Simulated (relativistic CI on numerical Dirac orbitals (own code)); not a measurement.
**Line list: Electric-dipole lines, Ts⁷³⁺**

These numbers are calculated, not measured: Dirac-Coulomb-Breit CI, orbitals from a KLI potential per configuration, a model potential for QED, unscaled Slater integrals (own radial code, finite nucleus).

Configuration list (outside the closed core [Ar] 3d10): 4s2 4p6 4d8, 4s2 4p6 4d7 4f, 4s2 4p5 4d9, 4s2 4p5 4d8 4f, 4s 4p6 4d9, 4s 4p6 4d8 4f, 4s2 4p6 4d7 5s, 4s2 4p6 4d6 4f 5s, 4s2 4p6 4d7 5p, 4s2 4p5 4d8 5s, 4s2 4p6 4d6 5s 5p, 4s2 4p6 4d7 5f, 4p6 4d9 4f, 4s2 4p6 4d7 6p, 4s 4p6 4d8 5p, 4p6 4d9 5p, 4p6 4d10, 4p5 4d10 4f, 4p6 4d9 5s, 4p5 4d10 5s, 4p5 4d9 4f 5s. Double excitations out of closed p, d and f shells are left out; levels of such configurations are missing from the list, as are those of other unlisted configurations, and high levels can miss mixing partners.

| λ vac (Å) | Lower | Upper | A (s⁻¹) | log gf | S velocity/length |
| --- | --- | --- | --- | --- | --- |
| 18.667 | 4s2 4p6 4d8 3F_4 [1] | 4s2 4p6 4d7 4f 3D°_3 [114] | 1.78e+13 | 0.81 | 0.82 |
| 18.868 | 4s2 4p6 4d8 1D_2 [2] | 4s2 4p6 4d7 4f 3D°_3 [114] | 3.00e+12 | 0.05 | 0.85 |
| 18.910 | 4s2 4p6 4d8 3P_2 [5] | 4s2 4p6 4d7 4f 3D°_1 [195] | 8.68e+12 | 0.14 | 0.83 |
| 18.923 | 4s2 4p6 4d8 1D_2 [2] | 4s2 4p6 4d7 4f 1D°_2 [109] | 1.71e+13 | 0.66 | 0.81 |
| 18.968 | 4s2 4p6 4d8 3F_3 [4] | 4s2 4p6 4d7 4f 3F°_3 [179] | 5.85e+12 | 0.34 | 0.79 |
| 18.983 | 4s2 4p6 4d8 1D_2 [2] | 4s2 4p6 4d7 4f 1P°_1 [106] | 1.24e+13 | 0.30 | 0.73 |
| 18.983 | 4s2 4p6 4d8 1S_0 [3] | 4s2 4p6 4d7 4f 1P°_1 [127] | 1.39e+13 | 0.35 | 0.80 |
| 18.998 | 4s2 4p6 4d8 3F_4 [1] | 4s2 4p6 4d7 4f 3F°_4 [96] | 8.69e+12 | 0.63 | 0.77 |
| 19.059 | 4s2 4p6 4d8 3P_2 [5] | 4s2 4p6 4d7 4f 3D°_2 [188] | 7.39e+12 | 0.30 | 0.80 |
| 19.070 | 4s2 4p5 4d9 3F°_4 [44] | 4s2 4p5 4d8 4f 3G_5 [389] | 1.17e+13 | 0.85 | 0.80 |
| 19.092 | 4s2 4p6 4d8 3F_4 [1] | 4s2 4p6 4d7 4f 3F°_4 [90] | 6.16e+12 | 0.48 | 0.76 |
| 19.158 | 4s2 4p6 4d8 3F_3 [4] | 4s2 4p6 4d7 4f 3D°_2 [175] | 5.57e+12 | 0.19 | 0.73 |
| 19.184 | 4s2 4p6 4d8 3F_4 [1] | 4s2 4p6 4d7 4f 3G°_5 [88] | 1.29e+13 | 0.89 | 0.83 |
| 19.203 | 4s2 4p6 4d8 1D_2 [2] | 4s2 4p6 4d7 4f 3D°_3 [97] | 8.06e+12 | 0.49 | 0.78 |
| 19.283 | 4s2 4p6 4d8 1G_4 [6] | 4s2 4p6 4d7 4f 1H°_5 [180] | 1.24e+13 | 0.88 | 0.85 |
| 19.293 | 4s2 4p6 4d8 1G_4 [6] | 4s2 4p6 4d7 4f 3F°_3 [179] | 4.74e+12 | 0.27 | 0.82 |
| 19.339 | 4s2 4p6 4d8 3P_2 [5] | 4s2 4p6 4d7 4f 3D°_3 [176] | 9.78e+12 | 0.58 | 0.80 |
| 19.358 | 4s2 4p6 4d8 1G_4 [6] | 4s2 4p6 4d7 4f 1G°_4 [177] | 8.63e+12 | 0.64 | 0.72 |
| 19.364 | 4s2 4p6 4d8 3F_3 [4] | 4s2 4p6 4d7 4f 3G°_4 [172] | 1.01e+13 | 0.71 | 0.82 |
| 19.439 | 4s2 4p6 4d8 3F_2 [8] | 4s2 4p6 4d7 4f 3G°_3 [269] | 1.18e+13 | 0.67 | 0.82 |
| 19.494 | 4s2 4p6 4d8 3P_1 [7] | 4s2 4p6 4d7 4f 3D°_2 [175] | 5.48e+12 | 0.19 | 0.76 |
| 20.123 | 4s2 4p6 4d8 3F_2 [8] | 4s2 4p6 4d7 4f 3F°_2 [251] | 5.29e+12 | 0.21 | 0.76 |
| 20.753 | 4s2 4p6 4d7 4f 3H°_6 [14] | 4s2 4p5 4d8 4f 3H_5 [257] | 4.46e+12 | 0.50 | 0.86 |
| 20.754 | 4s2 4p6 4d7 4f 3G°_4 [9] | 4s2 4p5 4d8 4f 3F_3 [249] | 5.60e+12 | 0.40 | 0.86 |
| 20.763 | 4s2 4p6 4d7 4f 3I°_7 [28] | 4s2 4p5 4d8 4f 3H_6 [305] | 7.06e+12 | 0.77 | 0.85 |
| 20.794 | 4s2 4p6 4d7 4f 5I°_8 [27] | 4s2 4p5 4d8 4f 3I_7 [302] | 8.76e+12 | 0.93 | 0.85 |
| 20.805 | 4s2 4p6 4d7 4f 3I°_7 [15] | 4s2 4p5 4d8 4f 3H_6 [256] | 8.83e+12 | 0.87 | 0.85 |
| 20.837 | 4s2 4p6 4d7 4f 3H°_5 [11] | 4s2 4p5 4d8 4f 3G_4 [250] | 6.78e+12 | 0.60 | 0.86 |
| 21.017 | 4s2 4p6 4d7 4f 3G°_5 [41] | 4s2 4p5 4d8 4f 3F_4 [321] | 8.13e+12 | 0.69 | 0.81 |
| 21.034 | 4s2 4p6 4d7 4f 3H°_6 [14] | 4s2 4p5 4d8 4f 3H_5 [247] | 3.77e+12 | 0.44 | 0.86 |
| 21.137 | 4s2 4p6 4d7 4f 3L°_8 [61] | 4s2 4p5 4d8 4f 3K_7 [367] | 7.29e+12 | 0.86 | 0.81 |
| 21.789 | 4s2 4p6 4d7 4f 3H°_6 [14] | 4s2 4p5 4d8 4f 3H_6 [239] | 3.99e+12 | 0.57 | 0.92 |
| 21.859 | 4s2 4p6 4d7 4f 5I°_8 [27] | 4s2 4p5 4d8 4f 5I_8 [278] | 3.92e+12 | 0.68 | 0.94 |
| 21.887 | 4s2 4p6 4d7 4f 3I°_7 [15] | 4s2 4p5 4d8 4f 3I_7 [238] | 4.32e+12 | 0.67 | 0.94 |
| 24.080 | 4s2 4p6 4d8 3F_2 [8] | 4s2 4p6 4d7 4f 3D°_1 [214] | 5.70e+12 | 0.17 | 0.67 |
| 24.332 | 4s2 4p6 4d8 3F_2 [8] | 4s2 4p6 4d7 4f 3F°_2 [213] | 4.30e+12 | 0.28 | 0.70 |
| 24.518 | 4s2 4p6 4d8 3F_3 [4] | 4s2 4p6 4d7 4f 1F°_3 [139] | 1.82e+12 | 0.06 | 0.70 |
| 24.537 | 4s2 4p6 4d8 3P_1 [7] | 4s2 4p6 4d7 4f 3P°_2 [147] | 3.17e+12 | 0.16 | 0.74 |
| 24.602 | 4s2 4p6 4d8 3P_2 [5] | 4s2 4p6 4d7 4f 3F°_3 [144] | 2.64e+12 | 0.22 | 0.75 |
| 24.603 | 4s2 4p6 4d8 1G_4 [6] | 4s2 4p6 4d7 4f 1G°_4 [146] | 2.77e+12 | 0.35 | 0.65 |
| 24.799 | 4s2 4p6 4d8 3F_3 [4] | 4s2 4p6 4d7 4f 3G°_4 [137] | 2.38e+12 | 0.30 | 0.78 |
| 24.865 | 4s2 4p6 4d8 1G_4 [6] | 4s2 4p6 4d7 4f 3H°_5 [142] | 2.44e+12 | 0.39 | 0.81 |
| 24.894 | 4s2 4p6 4d8 3F_4 [1] | 4s2 4p6 4d7 4f 3G°_5 [41] | 2.26e+12 | 0.36 | 0.79 |
| 24.941 | 4s2 4p6 4d8 1D_2 [2] | 4s2 4p6 4d7 4f 3F°_3 [42] | 2.05e+12 | 0.13 | 0.73 |
| 25.276 | 4s2 4p6 4d8 3F_4 [1] | 4s2 4p6 4d7 4f 3F°_4 [37] | 1.22e+12 | 0.02 | 0.64 |

Terms are leading LS components. Brackets give the number of a level in order of energy, since labels repeat. The list gives strong lines, with weight on those to low levels, among the lowest 400 of 2840 levels, so that lines to higher ones, which can be the strongest, are missing. Levels whose partners in the same complex of configurations lie outside the list can be far off, and so can their lines. Rates are taken at the computed energies, electric ones in the length gauge. A velocity-to-length ratio far from 1 marks an uncertain rate.

At this charge energies of transitions that change n are usually good to better than 1 %, and those within a shell (Δn = 0) to a few per cent.

LS names give the leading component of a level, which can be under half, so a name can repeat, a term be missing and a line seem to break the LS rules.

Run time: the calculation behind this took 3.2 s (wall time) on one thread of Arm Neoverse V1. The host was shared, so the time is rough.
